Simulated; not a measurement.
Reactions of CH$_{8}$BNSi (`CB[SiH2]N`).

Computed with an electronic-structure code on PBE0-D4/def2-TZVP structures; ΔE is electronic, products minus reactants. CCSD(T)/CBS is the MP2 limit (def2-TZVPP, def2-QZVPP) plus CCSD(T) − MP2 in def2-TZVPP, frozen cores. This one scheme is used for every species. Double bonds are as drawn, so ΔE can hold a change between cis and trans. DFT in def2-TZVPP. Elements past krypton have def2 core potentials. For Te outer-core shells are correlated without core-valence functions, which leaves a few kJ/mol of doubt a bond. Each species was taken in one conformer, which may not be the lowest.

```csv
reaction,CCSD/CBS(def2) (kcal/mol),MP2/CBS(def2) (kcal/mol),PBE-D4 (kcal/mol),CCSD(T)/CBS(def2) (kcal/mol)
`CB[SiH2]N` + HCl → `CBCl` + `N[SiH3]`,-30.0,-32.2,-28.7,-30.1
`CB[SiH2]N` + `N[Si](O)(F)F` → `N[SiH2]O[Si](N)(F)F` + `BC`,-37.0,-38.3,-31.1,-36.5
`CB[SiH2]N` + `O/C=C\F` → `CO/C=C/F` + `B[SiH2]N`,25.1,26.2,25.8,25.2
`CB[SiH2]N` + `B[TeH]` → `B[Te][SiH2]N` + `BC`,-19.8,-23.9,-18.7,-20.3
`CB[SiH2]N` + `S[SiH2]Cl` → `C[SiH](S)Cl` + `B[SiH2]N`,-0.8,-1.4,0.6,-0.8
`CB[SiH2]N` + PH₃ → `CBP` + `N[SiH3]`,-12.2,-14.1,-12.2,-12.6
`CB[SiH2]N` + `CNC` → `CBN(C)C` + `N[SiH3]`,-41.5,-44.1,-40.2,-42.3
`CB[SiH2]N` + `BNC` → `BN(C)[SiH2]N` + `BC`,-17.3,-19.7,-13.1,-17.5
`CB[SiH2]N` + `BS` → `BSBC` + `N[SiH3]`,-22.5,-25.3,-20.5,-22.8
`CB[SiH2]N` + `N[SiH](S)Cl` → `N[SiH2]S[SiH](N)Cl` + `BC`,-23.7,-27.4,-22.7,-24.4
```

Largest T1 diagnostic: 0.015, for `B[TeH]`.

Wall-clock times of runs on species here (2 to 15 atoms): PBE-D4/def2-TZVPP single point (24 runs), 0.25 to 7 s each on 2 to 4 threads, plus one NVIDIA H100 GPU for 2 of the runs; PBE0-D4/def2-TZVP vibrational analysis (20 runs), 1.5 s to 3.1 min each on 2 to 4 threads, plus one NVIDIA H100 GPU for one of the runs. They ran on various AMD EPYC, Arm Neoverse and Intel Xeon processors (where recorded). Some hosts and some GPUs were shared, and the program was a development build.
